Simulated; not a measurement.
Values are calculated unless marked as measured or tabulated.
All-electron atom: the actinium ion Ac2+ in [Rn] 7s1.

Level of theory: scalar-relativistic Kohn-Sham, LDA (Slater exchange, VWN5 correlation), spin-polarised, spherical densities, finite nucleus; open shells are filled with parallel spins first (spin-orbit coupling, left out, can overturn this in heavy ions); Fermi nuclear charge, rms radius 5.6697 fm; hard spherical wall at 7 bohr (a radial shooting solver on a logarithmic mesh with Libxc functionals).

Energy parts (eV):
| part | energy |
|---|---|
| total | -698729.95 |
| kinetic | 809971.33 |
| electron-nucleus | -1757893.83 |
| Hartree | 260930.18 |
| exchange-correlation | -11737.63 |

Orbitals (lengths in bohr, moments of r in powers of bohr; r(90%) holds 90 % of the orbital's charge):
[
 {"orbital": "1s up", "occ.": "1", "eigenvalue (eV)": "-106923.5", "<r^4>": "2.339e-07", "r(90%)": "0.0265"},
 {"orbital": "1s down", "occ.": "1", "eigenvalue (eV)": "-106923.5", "<r^4>": "2.339e-07", "r(90%)": "0.0265"},
 {"orbital": "2s up", "occ.": "1", "eigenvalue (eV)": "-19754.40", "<r^4>": "0.00003254", "r(90%)": "0.0940"},
 {"orbital": "2s down", "occ.": "1", "eigenvalue (eV)": "-19754.40", "<r^4>": "0.00003254", "r(90%)": "0.0940"},
 {"orbital": "2p up", "occ.": "3", "eigenvalue (eV)": "-16608.93", "<r^4>": "0.00002866", "r(90%)": "0.0910"},
 {"orbital": "2p down", "occ.": "3", "eigenvalue (eV)": "-16608.92", "<r^4>": "0.00002866", "r(90%)": "0.0910"},
 {"orbital": "3s up", "occ.": "1", "eigenvalue (eV)": "-4936.678", "<r^4>": "0.001152", "r(90%)": "0.228"},
 {"orbital": "3s down", "occ.": "1", "eigenvalue (eV)": "-4936.672", "<r^4>": "0.001152", "r(90%)": "0.228"},
 {"orbital": "3p up", "occ.": "3", "eigenvalue (eV)": "-4055.336", "<r^4>": "0.001341", "r(90%)": "0.238"},
 {"orbital": "3p down", "occ.": "3", "eigenvalue (eV)": "-4055.329", "<r^4>": "0.001341", "r(90%)": "0.238"},
 {"orbital": "3d up", "occ.": "5", "eigenvalue (eV)": "-3247.441", "<r^4>": "0.001032", "r(90%)": "0.223"},
 {"orbital": "3d down", "occ.": "5", "eigenvalue (eV)": "-3247.435", "<r^4>": "0.001032", "r(90%)": "0.223"},
 {"orbital": "4s up", "occ.": "1", "eigenvalue (eV)": "-1236.243", "<r^4>": "0.02381", "r(90%)": "0.484"},
 {"orbital": "4s down", "occ.": "1", "eigenvalue (eV)": "-1236.233", "<r^4>": "0.02381", "r(90%)": "0.484"},
 {"orbital": "4p up", "occ.": "3", "eigenvalue (eV)": "-947.7458", "<r^4>": "0.03263", "r(90%)": "0.524"},
 {"orbital": "4p down", "occ.": "3", "eigenvalue (eV)": "-947.7351", "<r^4>": "0.03263", "r(90%)": "0.524"},
 {"orbital": "4d up", "occ.": "5", "eigenvalue (eV)": "-643.1420", "<r^4>": "0.04167", "r(90%)": "0.559"},
 {"orbital": "4d down", "occ.": "5", "eigenvalue (eV)": "-643.1303", "<r^4>": "0.04167", "r(90%)": "0.559"},
 {"orbital": "4f up", "occ.": "7", "eigenvalue (eV)": "-315.1909", "<r^4>": "0.05186", "r(90%)": "0.590"},
 {"orbital": "4f down", "occ.": "7", "eigenvalue (eV)": "-315.1790", "<r^4>": "0.05186", "r(90%)": "0.590"},
 {"orbital": "5s up", "occ.": "1", "eigenvalue (eV)": "-276.6056", "<r^4>": "0.4570", "r(90%)": "1.01"},
 {"orbital": "5s down", "occ.": "1", "eigenvalue (eV)": "-276.5827", "<r^4>": "0.4570", "r(90%)": "1.01"},
 {"orbital": "5p up", "occ.": "3", "eigenvalue (eV)": "-189.1818", "<r^4>": "0.7588", "r(90%)": "1.15"},
 {"orbital": "5p down", "occ.": "3", "eigenvalue (eV)": "-189.1532", "<r^4>": "0.7586", "r(90%)": "1.15"},
 {"orbital": "5d up", "occ.": "5", "eigenvalue (eV)": "-94.2334", "<r^4>": "1.686", "r(90%)": "1.40"},
 {"orbital": "5d down", "occ.": "5", "eigenvalue (eV)": "-94.1920", "<r^4>": "1.685", "r(90%)": "1.40"},
 {"orbital": "6s up", "occ.": "1", "eigenvalue (eV)": "-54.6537", "<r^4>": "11.46", "r(90%)": "2.26"},
 {"orbital": "6s down", "occ.": "1", "eigenvalue (eV)": "-54.5680", "<r^4>": "11.36", "r(90%)": "2.26"},
 {"orbital": "6p up", "occ.": "3", "eigenvalue (eV)": "-33.9106", "<r^4>": "26.70", "r(90%)": "2.80"},
 {"orbital": "6p down", "occ.": "3", "eigenvalue (eV)": "-33.7381", "<r^4>": "25.95", "r(90%)": "2.78"},
 {"orbital": "6d up", "occ.": "0", "eigenvalue (eV)": "-14.5564", "<r^4>": "122.9", "r(90%)": "4.19"},
 {"orbital": "6d down", "occ.": "0", "eigenvalue (eV)": "-14.0351", "<r^4>": "118.2", "r(90%)": "4.15"},
 {"orbital": "7s up", "occ.": "1", "eigenvalue (eV)": "-14.9122", "<r^4>": "238.9", "r(90%)": "4.86"},
 {"orbital": "7s down", "occ.": "0", "eigenvalue (eV)": "-14.1697", "<r^4>": "239.8", "r(90%)": "4.88"},
 {"orbital": "7p up", "occ.": "0", "eigenvalue (eV)": "-9.6225", "<r^4>": "371.9", "r(90%)": "5.37"},
 {"orbital": "7p down", "occ.": "0", "eigenvalue (eV)": "-8.9178", "<r^4>": "378.6", "r(90%)": "5.40"}
]

The highest occupied level is 7s up at -14.912 eV. The electron density at the nucleus is 5.286e+06 e/bohr^3 (large components only). The density falls to 0.001 e/bohr^3 at r = 4.52 bohr. The pressure on the wall is 0.551 GPa. The spin density at the nucleus is 186.5 e/bohr^3 (1s 0.6, 2s 0.1, 3s 0.0, 4s -0.1, 5s -0.2, 6s -1.9, 7s 188.0). Spin moment in Bohr magnetons: 1. Summed over all electrons, <r^2> = 66.23 bohr^2, which gives a Langevin (diamagnetic) susceptibility term of -52.5 x 10^-6 cm^3/mol.

Run time: the run behind this took 0.34 s of wall time on one thread (processor not recorded).
